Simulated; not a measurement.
**Telling isomers of C2H5InO apart by their spectra**

These gas-phase data were calculated for one isomer of C2H5InO at B3LYP-D3(BJ)/def2-SVP (harmonic, unscaled wavenumbers; equilibrium rotational constants with average atomic masses):

- rotational constants: 9.312, 2.256, 1.891 GHz
- all wavenumbers above 1500 cm⁻¹: 3812, 3090, 3072, 3012, 2975

Candidates:

(1) `OC[CH2][In]`, a singlet
(2) `CC[O][In]`, a singlet

**Question.** Which candidate do the data belong to?

**Answer.** Candidate (1). The band at 3812 cm⁻¹ lies where the O–H stretch is expected; (2) has no mode between 3300 and 4000 cm⁻¹.

The same quantities for all candidates:

|  | rotational constants (GHz) | wavenumbers above 1500 cm⁻¹ | E above the lowest, B3LYP-D3(BJ)/def2-SVP (kcal/mol) |
| --- | --- | --- | --- |
| (1) | 9.312, 2.256, 1.891 | 3812, 3090, 3072, 3012, 2975 | 29.2 |
| (2) | 15.67, 1.592, 1.472 | 3101, 3097, 3013, 2963, 2938 | 0.0 |

Each candidate is one conformer. Atoms past krypton carry core potentials. Programs: an electronic-structure code.

Time and hardware: 4 timed runs behind this (inputs of 9 atoms) took 26 to 95 s of wall time each, on 2 threads of Arm Neoverse V1. The hosts were shared, so the times are rough. The program was a development build.
